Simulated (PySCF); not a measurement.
## Finite-field polarisability of Li⁻ (lithium, charge -1)

[He] 2s2, closed-shell 1S. All numbers are calculated (PySCF 2.14, no relativity, point nucleus, in aug-cc-pVTZ). Frozen: 1s2. Energy changes in a uniform field (μhartree):

```csv
axis,F (au),HF,MP2,CCSD,CCSD(T)
x,0.00045,-100.450,-91.647,-76.752,-76.752
x,0.0009,-400.915,-366.075,-307.900,-307.900
```

Task: Derive α along x at CCSD(T) from the two fields.

Result: With ΔE = −αF²/2 − γF⁴/24, α = −(16 ΔE(F) − ΔE(2F))/(6F²) = 757.3 bohr³.

Task: And the mean polarisability at each level?

Result: HF 992.8, MP2 905.6, CCSD 757.3, CCSD(T) 757.3 bohr³.

The polarisability of an anion needs two sets of diffuse s and p functions; this basis lacks them, so these values show the method and not the converged property.
